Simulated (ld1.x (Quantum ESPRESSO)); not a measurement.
Scattering properties, TM semilocal potential for niobium (Nb)

ld1.x (Quantum ESPRESSO) 7.5 input, shortened:

```
&input
   title='Nb', zed=41., rel=1, dft='PBE', iswitch=3,
   config='[Kr] 4d4 5s1 5p0'
 /
 &inputp
   pseudotype=1, tm=.true., lloc=0,
   nlcc=.false.
 /
3
4P  2  1   6.00   0.00  1.40  1.40  0.0
4D  3  2   4.00   0.00  1.50  1.50  0.0
4S  1  0   2.00   0.00  1.10  1.10  0.0
 &test
   configts(1)='4s2 4p6 4d4 5s1 5p0'
 /
```

Occupied shells without a wave of their own: 5s. They enter only through the test configuration that unscreens the potential.

The phase is arctan(r·u′/u) with u = r·R(r), unwrapped; energies in Ry, scanned from -6 to 5 Ry. A pole is an energy at which the radial function vanishes at the test radius. The pseudo phase is shifted by a multiple of π to meet the all-electron one at the reference energy, and phase errors are pseudo minus all-electron; the curves can meet again beyond the range given. Levels narrower than the energy grid can be missing from the lists of poles.

Q: For each channel, where are the poles, and over which energies does the pseudopotential scatter like the atom?

A:

| channel | radius (bohr) | reference energy (Ry) | poles, all-electron | poles, pseudo | unbroken range about the reference energy with phases within 0.05 rad | phase error 1 Ry above the reference energy (rad) |
| --- | --- | --- | --- | --- | --- | --- |
| s | 1.66 | -4.29 | -2.64 | -2.65 | below 3.4 | -0.001 |
| p | 1.66 | -2.54 | -0.24 | -0.27 | below 4.9 | -0.001 |
| d | 1.66 | -0.22 | 3.66 | 3.62 | the whole range | -0.001 |

Phases in the s channel:

```
E (Ry)  all-electron  pseudo
 -6.00         0.854   0.851
 -5.74         0.691   0.688
 -5.48         0.431   0.428
 -5.22         0.035   0.031
 -4.96        -0.440  -0.442
 -4.70        -0.826  -0.827
 -4.44        -1.076  -1.076
 -4.18        -1.234  -1.234
 -3.92        -1.339  -1.339
 -3.66        -1.413  -1.413
 -3.40        -1.468  -1.468
 -3.14        -1.510  -1.511
 -2.88        -1.544  -1.545
 -2.62        -1.573  -1.574
 -2.36        -1.597  -1.598
 -2.10        -1.618  -1.619
 -1.84        -1.637  -1.638
 -1.58        -1.653  -1.656
 -1.32        -1.669  -1.672
 -1.06        -1.684  -1.687
 -0.80        -1.698  -1.702
 -0.54        -1.712  -1.716
 -0.28        -1.726  -1.730
 -0.02        -1.739  -1.744
  0.24        -1.752  -1.758
  0.50        -1.766  -1.773
  0.76        -1.780  -1.788
  1.02        -1.795  -1.804
  1.28        -1.810  -1.821
  1.54        -1.826  -1.839
  1.80        -1.844  -1.859
  2.06        -1.863  -1.880
  2.32        -1.883  -1.904
  2.58        -1.906  -1.931
  2.84        -1.931  -1.962
  3.10        -1.960  -1.997
  3.36        -1.993  -2.039
  3.62        -2.030  -2.088
  3.88        -2.074  -2.148
  4.14        -2.126  -2.221
  4.40        -2.189  -2.313
  4.66        -2.265  -2.428
  4.92        -2.359  -2.575
```

Cost: the calculation behind this took 1.6 s of wall time on one thread (processor not recorded).
